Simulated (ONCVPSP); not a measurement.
## Building the ONCV potential for Dy (Z = 66) (LDA (Perdew-Wang 92), scalar-relativistic).

The input file (ONCVPSP 4.0.1):

```
# ATOM AND REFERENCE CONFIGURATION
# atsym  z   nc   nv     iexc    psfile
  Dy 66.00    9    4  -001012      upf
#
#   n    l    f
    1    0    2.00
    2    0    2.00
    2    1    6.00
    3    0    2.00
    3    1    6.00
    3    2   10.00
    4    0    2.00
    4    1    6.00
    4    2   10.00
    4    3   10.00
    5    0    2.00
    5    1    6.00
    6    0    2.00
#
# PSEUDOPOTENTIAL AND OPTIMIZATION
# lmax
    3
#
#   l,   rc,      ep,       ncon, nbas, qcut
    0    2.20    0.00    3    6    4.60
    1    2.45    0.00    3    8    5.80
    2    2.00    0.19    3    6    4.50
    3    0.75    0.00    3    7   27.00
#
# LOCAL POTENTIAL
# lloc, lpopt,  rc(5),   dvloc0
    4    4    0.45    3.00
#
# VANDERBILT-KLEINMAN-BYLANDER PROJECTORs
# l, nproj, debl
    0    2    0.70
    1    2    0.80
    2    3    2.10
    3    3    0.40
#
# MODEL CORE CHARGE
# icmod, fcfact, rcfact
    3    3.75    1.35
#
# LOG DERIVATIVE ANALYSIS
# epsh1, epsh2, depsh
   -3.00    5.00    0.02
#
# OUTPUT GRID
# rlmax, drl
    6.00    0.01
#
# TEST CONFIGURATIONS
# ncnf
    4
# nvcnf
#   n    l    f
    4
    4    3   10.00
    5    0    2.00
    5    1    6.00
    6    0    1.00
#
    4
    4    3   10.00
    5    0    2.00
    5    1    6.00
    6    0    0.00
#
    4
    4    3    9.00
    5    0    2.00
    5    1    6.00
    6    0    0.00
#
    5
    4    3    9.00
    5    0    2.00
    5    1    6.00
    6    0    1.00
    5    2    1.00
#
```

Command:

```bash
oncvpsp.x < Dy.dat > Dy.out
```

Resulting log (shortened: citation, most of the input echo, consistency checks and plot data are left out):

```
ONCVPSP  (Optimized Norm-Conservinng Vanderbilt PSeudopotential)
scalar-relativistic version 4.0.1

LXC   Exchange
LXC     Slater exchange (LDA)
LXC     [1] P. A. M. Dirac,  Math. Proc. Cambridge Philos. Soc. 26, 376 (1930)
LXC   Correlation
LXC     Perdew & Wang (LDA)

sratom123: lschfb convergence ERROR n,l,iter=   4   3   4
```

The run stopped because the all-electron bound-state solver failed for one shell.

The run took about 0.04 s on one core of a shared server CPU.
